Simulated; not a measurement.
Question: Species: Md+. Configuration: [Rn] 5f13 7s1. All-electron calculation, scalar-relativistic Kohn-Sham, BP86, spin-polarised, spherical densities, finite nucleus; open shells are filled with parallel spins first (spin-orbit coupling, left out, can overturn this in heavy ions); Fermi nuclear charge, rms radius 5.89 fm (estimated from 0.836 A^(1/3) + 0.57 fm). Program: a radial shooting solver on a logarithmic mesh with Libxc functionals. Some entries of the table are withheld. Estimate them.

| orbital | occ. | eigenvalue (hartree) | r(max) (bohr) |
|---|---|---|---|
| 1s up | 1 | -5373.864 | 0.006776 |
| 1s down | 1 | -5373.864 | 0.006776 |
| 2s up | 1 | -1042.902 | 0.04154 |
| 2s down | 1 | -1042.902 | 0.04154 |
| 2p up | 3 | -834.4460 | 0.03659 |
| 2p down | 3 | -834.4456 | 0.03659 |
| 3s up | 1 | -271.0565 | 0.1184 |
| 3s down | 1 | -271.0511 | 0.1184 |
| 3p up | 3 | -214.3888 | 0.1237 |
| 3p down | 3 | -214.3831 | 0.1237 |
| 3d up | 5 | -172.1174 | 0.1016 |
| 3d down | 5 | -172.1129 | 0.1016 |
| 4s up | 1 | -72.76886 | 0.2626 |
| 4s down | 1 | -72.76534 | 0.2626 |
| 4p up | 3 | -54.33148 | 0.2854 |
| 4p down | 3 | -54.32852 | 0.2854 |
| 4d up | 5 | -38.22328 | 0.2879 |
| 4d down | 5 | -38.21996 | 0.2879 |
| 4f up | 7 | -22.04098 | 0.2458 |
| 4f down | 7 | -22.03581 | 0.2458 |
| 5s up | 1 | -16.93826 | 0.5332 |
| 5s down | 1 | -16.92288 | 0.5331 |
| 5p up | 3 | -11.00862 | 0.5982 |
| 5p down | 3 | -10.98918 | 0.5980 |
| 5d up | 5 | -5.47044 | 0.6660 |
| 5d down | 5 | -5.44815 | 0.6658 |
| 6s up | 1 | -2.53662 | 1.117 |
| 6s down | 1 | -2.51698 | 1.118 |
| 6p up | 3 | -1.19677 | 1.373 |
| 6p down | 3 | -1.17908 | 1.374 |
| 5f up | 7 | -0.46767 | (1) |
| 5f down | 6 | -0.44523 | (2) |
| 7s up | 1 | -0.37494 | 2.976 |
| 7s down | 0 | -0.34247 | 2.970 |
| 6d up | 0 | -0.24203 | (3) |
| 6d down | 0 | -0.21472 | (4) |
| 7p up | 0 | (5) | 4.139 |

Answer: 
(1) 5f up r(max) (bohr): 0.8042
(2) 5f down r(max) (bohr): 0.8039
(3) 6d up r(max) (bohr): 2.241
(4) 6d down r(max) (bohr): 2.194
(5) 7p up eigenvalue (hartree): -0.20066

Time and hardware: the run behind this took 0.51 s of wall time on one thread (processor not recorded).
